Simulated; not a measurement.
```yaml
crystal:
  periodic: [false, false, false]
  atoms:
    - {symbol: C, position_ang: [-0.877088, -2.432029, -0.400456]}
    - {symbol: S, position_ang: [0.104257, -1.134488, -1.192287]}
    - {symbol: C, position_ang: [-1.192565, 0.190454, -0.691651]}
    - {symbol: C, position_ang: [-1.539367, 0.542486, 0.615135]}
    - {symbol: C, position_ang: [-2.540845, 1.482854, 0.844221]}
    - {symbol: C, position_ang: [-3.198534, 2.083039, -0.232345]}
    - {symbol: C, position_ang: [-2.853047, 1.737726, -1.536453]}
    - {symbol: C, position_ang: [-1.851149, 0.790388, -1.761719]}
    - {symbol: C, position_ang: [1.310669, -0.449828, -0.041124]}
    - {symbol: C, position_ang: [1.575673, 0.918188, -0.099688]}
    - {symbol: C, position_ang: [2.523492, 1.470340, 0.759224]}
    - {symbol: C, position_ang: [3.180258, 0.666778, 1.689404]}
    - {symbol: C, position_ang: [2.907858, -0.700123, 1.738445]}
    - {symbol: C, position_ang: [1.988394, -1.268541, 0.860066]}
    - {symbol: H, position_ang: [-0.673520, -2.419523, 0.678846]}
    - {symbol: H, position_ang: [-0.550530, -3.372784, -0.850630]}
    - {symbol: H, position_ang: [-1.934342, -2.207041, -0.581494]}
    - {symbol: H, position_ang: [-1.014597, 0.092503, 1.464065]}
    - {symbol: H, position_ang: [-2.809328, 1.755697, 1.868388]}
    - {symbol: H, position_ang: [-3.980836, 2.824064, -0.050430]}
    - {symbol: H, position_ang: [-3.362545, 2.207879, -2.381704]}
    - {symbol: H, position_ang: [-1.573846, 0.512122, -2.784481]}
    - {symbol: H, position_ang: [1.036257, 1.553916, -0.804640]}
    - {symbol: H, position_ang: [2.740886, 2.539552, 0.704161]}
    - {symbol: H, position_ang: [3.913531, 1.104733, 2.370656]}
    - {symbol: H, position_ang: [3.430612, -1.338331, 2.454923]}
    - {symbol: H, position_ang: [1.826595, -2.345728, 0.818338]}
    - {symbol: O, position_ang: [1.338296, -2.597943, -1.485937]}
    - {symbol: H, position_ang: [2.075363, -2.206410, -1.970855]}
basis:
  gaussian: {orbitals: def2-TZVP}
magnetization: {spin_polarized: true, initial_magnetization: 2}
hamiltonian: {xc: pbe0, dispersion: d4}
scf: {omitted_lower_state_checks: [starts]}
output: {orbitals: {seedname: orbitals}}
```

```sh
$ dft run in.yaml --threads 4 --pin off --events-out ev --progress --plain --max-ram 6963MiB
```

Q: Does this run fit into the memory that it is given?

A: No. It has 555 basis functions, and the program plans for 10 GiB where 7 GiB are given.

Time and hardware: a run of the PBE0-D4/def2-TZVP single point behind this (29 atoms in its input) lasted 21 s of wall time on 4 threads of Arm Neoverse V2. The host was shared, so the time is rough. The program was a development build.
